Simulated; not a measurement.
The gradient vanishes at this geometry of MoH6 (point group D3h).

```xyz
7

Mo     0.0000     0.0000     0.0000
H      1.3347     0.0000     1.0890
H     -0.6674     1.1560     1.0888
H     -0.6674    -1.1560     1.0888
H      1.3347     0.0000    -1.0890
H     -0.6674     1.1560    -1.0888
H     -0.6674    -1.1560    -1.0888
```
Charge 0, spin multiplicity 1.

Task: Minimum or saddle, according to PBE/def2-TZVP with def2 ECPs, restricted?

Result: Saddle of order 5. Modes (cm⁻¹): 1682i, 432i, 432i, 252i, 252i, 632 (the lowest ones). The lowest imaginary mode moves all six H atoms equally. Stepping along it and relaxing lowers the energy by 2.20 eV: the bonds are kept, in a shape that is six-coordinate with largest angles of 117° and 117° (that point against this one: H–Mo 1.64/1.69 against 1.72 Å; sorted bond angles differing by up to 31°), and the point group is then C3v (minimum).
